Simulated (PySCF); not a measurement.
# Correlation energy of Tl⁺ (thallium, charge +1)

[Xe] 4f14 5d10 6s1 7s1, high-spin 3S determinant (an excited configuration). Computed with PySCF 2.14 in aug-cc-pVQZ-DK3 (10s9p7d4f2g, 118 functions), with scalar relativity by spin-free X2C-1e. Frozen: [Xe] 4f14 5d10; 2 electrons correlated.

With two correlated electrons CCSD is exact within the correlated space (frozen core and kept virtual orbitals).

```json
{"level": "CCSD", "correlation energy (mhartree)": "-4.77"}
```

Diagnostics: T1 = 0.0088, D1 = 0.0175, largest double amplitude 0.039.

Is a single reference adequate?

Yes, within this model without spin-orbit coupling: T1 lies below 0.03 and no double amplitude reaches 0.07.
